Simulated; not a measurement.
The numbers below are computed, except where a source is named.
Species: B+. Configuration: [He] 2p2 (not the ground configuration). Code: a radial shooting solver on a logarithmic mesh with Libxc functionals. Model: non-relativistic Kohn-Sham, TPSS, spin-polarised, spherical densities, point nucleus; open shells are filled with parallel spins first; meta-GGA in the generalised Kohn-Sham scheme.

Local quantities along the radius. ELF = 1/(1 + alpha^2) is the electron localisation function; alpha = (tau - tau_W)/tau_unif compares the Pauli kinetic energy density with that of the uniform gas (summed over spins); r v_xc is r times the local exchange-correlation potential of spin up (hartree bohr, multiplicative part alone); 4 pi r^2 rho is in e/bohr; -r V(r) is the screened charge that the Kohn-Sham potential of spin up presents (atomic units).

| r (bohr) | ELF | alpha | r v_xc | 4 pi r^2 rho | -r V(r) |
|---|---|---|---|---|---|
| 0.01006 | 1.000 | 0.001476 | -0.1653 | 0.07967 | 5.057 |
| 0.01239 | 1.000 | 0.001523 | -0.1722 | 0.1180 | 5.039 |
| 0.01513 | 1.000 | 0.001581 | -0.1803 | 0.1713 | 5.018 |
| 0.01863 | 1.000 | 0.001657 | -0.1904 | 0.2507 | 4.991 |
| 0.02293 | 1.000 | 0.001756 | -0.2025 | 0.3641 | 4.957 |
| 0.02801 | 1.000 | 0.001880 | -0.2164 | 0.5165 | 4.917 |
| 0.03449 | 1.000 | 0.002052 | -0.2334 | 0.7341 | 4.867 |
| 0.04246 | 1.000 | 0.002286 | -0.2534 | 1.028 | 4.805 |
| 0.05186 | 1.000 | 0.002595 | -0.2757 | 1.397 | 4.733 |
| 0.06386 | 1.000 | 0.003053 | -0.3022 | 1.882 | 4.642 |
| 0.07862 | 1.000 | 0.003728 | -0.3321 | 2.467 | 4.534 |
| 0.0968 | 1.000 | 0.004767 | -0.3651 | 3.129 | 4.406 |
| 0.1182 | 1.000 | 0.006370 | -0.3992 | 3.789 | 4.264 |
| 0.1456 | 1.000 | 0.009208 | -0.4362 | 4.410 | 4.097 |
| 0.1792 | 1.000 | 0.01446 | -0.4735 | 4.845 | 3.915 |
| 0.2189 | 0.999 | 0.02452 | -0.5075 | 4.967 | 3.729 |
| 0.2695 | 0.998 | 0.04760 | -0.5371 | 4.700 | 3.529 |
| 0.3318 | 0.989 | 0.1053 | -0.5523 | 4.039 | 3.322 |
| 0.4053 | 0.939 | 0.2557 | -0.5409 | 3.155 | 3.109 |
| 0.499 | 0.676 | 0.6929 | -0.5013 | 2.204 | 2.872 |
| 0.6144 | 0.265 | 1.663 | -0.4509 | 1.461 | 2.631 |
| 0.7504 | 0.147 | 2.410 | -0.3859 | 1.067 | 2.382 |
| 0.9239 | 0.216 | 1.903 | -0.5068 | 0.9601 | 2.308 |
| 1.138 | 0.391 | 1.248 | -0.6520 | 1.013 | 2.256 |
| 1.389 | 0.521 | 0.9583 | -0.7194 | 1.047 | 2.143 |
| 1.711 | 0.576 | 0.8583 | -0.7013 | 0.9583 | 1.962 |
| 2.106 | 0.560 | 0.8864 | -0.6832 | 0.7355 | 1.821 |
| 2.572 | 0.471 | 1.060 | -0.5955 | 0.4597 | 1.658 |
| 3.167 | 0.300 | 1.529 | -0.4302 | 0.2157 | 1.452 |
| 3.9 | 0.123 | 2.675 | -0.4041 | 0.07570 | 1.410 |
| 4.763 | 0.030 | 5.714 | -0.3713 | 0.01985 | 1.373 |
| 5.864 | 0.003 | 17.00 | -0.2451 | 0.003143 | 1.245 |

On this mesh the ELF has minima near r = 0.75 bohr, which separate the shells, and maxima near 1.9 (0.58).

Run time: the run behind this took 0.11 s of wall time on one thread (processor not recorded).
